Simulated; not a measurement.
Program: an electronic-structure code.

input.yaml

```yaml
crystal:
  periodic: [false, false, false]
  atoms:
    - { symbol: O, position_ang: [0.845032, 1.011035, -0.733365] }
    - { symbol: C, position_ang: [0.44506, 0.075669, 0.340373] }
    - { symbol: Si, position_ang: [-0.085177, 0.884568, 1.996865] }
    - { symbol: O, position_ang: [-0.65477, -0.778998, -0.118752] }
    - { symbol: Si, position_ang: [-0.356797, -1.271732, -1.753023] }
    - { symbol: H, position_ang: [0.035427, 1.643875, -0.789464] }
    - { symbol: H, position_ang: [1.379585, -0.528183, 0.492839] }
    - { symbol: H, position_ang: [-0.486697, -0.13602, 2.935856] }
    - { symbol: H, position_ang: [-1.187073, 1.783696, 1.745556] }
    - { symbol: H, position_ang: [1.024594, 1.631751, 2.540706] }
    - { symbol: H, position_ang: [-1.232488, -2.405476, -1.943047] }
    - { symbol: H, position_ang: [1.015863, -1.678076, -1.969735] }
    - { symbol: H, position_ang: [-0.722158, -0.266909, -2.729908] }
basis:
  gaussian: { orbitals: STO-3G }
hamiltonian:
  xc: b3lyp
  dispersion: d4
md:
  timestep: 0.25
  n_steps: 25
  ensemble: nvt_langevin
  temperature: 200.0
  initial_velocities: maxwell_boltzmann
  seed: 515522
  friction: 0.01
  masses: [{ species: O, mass: 0.0 }]
scf:
  lower_state_search: "off"
```

Run as:

```bash
$ dft run input.yaml --threads 1 --pin off --max-ram 2048MiB --backend cpu --events-out ev --progress --plain --runs-dir out
```

**Question.** What does the program answer?

**Answer.** The program refused the input.

```
Error: invalid value for `md.masses[].mass`: must be finite and > 0; got 0 u
```

Cost: the B3LYP-D4/STO-3G dynamics run behind this (13 atoms in its input) lasted 0.09 s of wall time on one thread of Intel Xeon at 2.5 GHz (Skylake/Cascade Lake). The host was shared, and the program was a development build.
